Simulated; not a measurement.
Reactions of H₆OSSi₂ (`O[SiH2][SiH2]S`).

Isolated molecules relaxed with PBE0-D4/def2-TZVP; ΔE leaves out vibrations. CCSD(T)/CBS is the MP2 limit (def2-TZVPP, def2-QZVPP) plus CCSD(T) − MP2 in def2-TZVPP, frozen cores. This one scheme is used for every species. DFT in def2-TZVPP. Each species was taken in one conformer, which may not be the lowest.

```json
{"reaction": "`O[SiH2][SiH2]S` + `N[SiH3]` → `O[SiH2]N[SiH3]` + `[SiH3]S`", "ωB97X-V (eV)": "-0.82"}
{"reaction": "`O[SiH2][SiH2]S` + `CN[SiH2]F` → `CN([SiH2]O)[SiH2]F` + `[SiH3]S`", "ωB97X-V (eV)": "-0.76"}
{"reaction": "`O[SiH2][SiH2]S` + HCl → `O[SiH2][SiH2]Cl` + H₂S", "ωB97X-V (eV)": "-0.38"}
{"reaction": "`O[SiH2][SiH2]S` + `PS` → `O[SiH2]PS` + `[SiH3]S`", "ωB97X-V (eV)": "-0.27"}
{"reaction": "`O[SiH2][SiH2]S` + `OCO` → `OCO[SiH2]S` + silanol", "ωB97X-V (eV)": "-1.04"}
{"reaction": "`O[SiH2][SiH2]S` + `N[SiH3]` → `[SiH3]N[SiH2]S` + silanol", "ωB97X-V (eV)": "-0.71"}
{"reaction": "`O[SiH2][SiH2]S` + `C=N` → `C=N[SiH2]S` + silanol", "ωB97X-V (eV)": "-0.43"}
{"reaction": "`O[SiH2][SiH2]S` + `OCS` → `OCS[SiH2]S` + silanol", "ωB97X-V (eV)": "-0.78"}
{"reaction": "`O[SiH2][SiH2]S` + `N=C(N)S` → `N=C(S)N[SiH2]O` + `[SiH3]S`", "ωB97X-V (eV)": "-0.63"}
{"reaction": "`O[SiH2][SiH2]S` + CH₄ → `C[SiH2][SiH2]S` + H₂O", "ωB97X-V (eV)": "0.92"}
```

(1) Give the CCSD(T)/CBS values in the same order. (Best estimate.)

Largest T1 diagnostic: 0.014, for `N=C(N)S`.

## Answers

(1) Computed: -0.85, -0.81, -0.35, -0.30, -1.05, -0.75, -0.45, -0.82, -0.66, 0.88 eV.

Wall-clock times of runs on species here (2 to 14 atoms): PBE0-D4/def2-TZVPP single point (24 runs), 0.2 to 6.5 s each on 2 to 4 threads, plus one NVIDIA H100 GPU for 2 of the runs; PBE0-D4/def2-TZVP vibrational analysis (18 runs), 0.8 s to 3.2 min each on 2 to 4 threads, plus one NVIDIA H100 GPU for one of the runs. They ran on various AMD EPYC, Arm Neoverse and Intel Xeon processors (where recorded). Some hosts and some GPUs were shared, so the times are rough. The program was a development build.
